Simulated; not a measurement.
Mg3+, 9 electrons, occupied as [He] 2s2 2p5 (the NIST ground configuration). Method: non-relativistic Kohn-Sham, BLYP, spin-polarised, spherical densities, point nucleus; open shells are filled with parallel spins first; computed with a radial shooting solver on a logarithmic mesh with Libxc functionals.

Normalised radial functions P(r) = r R(r), r in bohr:

r          1s up  1s down    2s up
0.006225  0.4643   0.4646   0.1221
0.007665  0.5619   0.5622   0.1477
0.009362  0.6724   0.6728   0.1766
0.01143   0.8011   0.8016   0.2103
0.01397   0.9492   0.9498   0.2489
0.01706   1.1171   1.1178   0.2925
0.021     1.3119   1.3128   0.3427
0.02565   1.5157   1.5166   0.3944
0.03133   1.7299   1.7309   0.4476
0.03827   1.9452   1.9464   0.4989
0.04674   2.1483   2.1495   0.5433
0.05755   2.3272   2.3285   0.5748
0.07029   2.4457   2.4470   0.5816
0.08585   2.4884   2.4895   0.5546
0.1049    2.4344   2.4353   0.4823
0.1291    2.2624   2.2629   0.3481
0.1577    1.9882   1.9881   0.1565
0.1926    1.6294   1.6287  -0.0939
0.2352    1.2275   1.2263  -0.3880
0.2873    0.8357   0.8341  -0.6965
0.3538    0.4920   0.4906  -0.9868
0.4321    0.2541   0.2532  -1.1865
0.5278    0.1096   0.1092  -1.2671
0.6446    0.0381   0.0379  -1.2116
0.7873    0.0102   0.0101  -1.0354
0.9694    0.0018   0.0018  -0.7733
1.184     0.0002   0.0002  -0.5082
1.446     0.0000   0.0000  -0.2854
1.766     0.0000   0.0000  -0.1334
2.157     0.0000   0.0000  -0.0500

1s up: eigenvalue -1316.4 eV, 0 radial nodes, <r> = 0.131 bohr, 90 % of the charge inside 0.234 bohr. 1s down: eigenvalue -1315.1 eV, 0 radial nodes, <r> = 0.131 bohr, 90 % of the charge inside 0.234 bohr. 2s up: eigenvalue -129.77 eV, 1 radial node at r = 0.180 bohr, <r> = 0.672 bohr, 90 % of the charge inside 1.06 bohr.

The run behind this took 0.06 s of wall time on one thread (processor not recorded).
